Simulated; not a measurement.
The gradient vanishes at this geometry of BFCl.

```xyz
3

B      0.0000     0.5055     0.1830
F      0.0000    -0.2532     1.2556
Cl     0.0000    -0.1451    -1.4387
```
Charge 0, spin multiplicity 2.

### Question
Is this stationary point a minimum or a saddle point for PBE/def2-TZVP, unrestricted? Give the evidence from the Hessian.

### Answer
Minimum. Vibrational wavenumbers (cm⁻¹): 371, 782, 1295. At this point <S²> = 0.75.
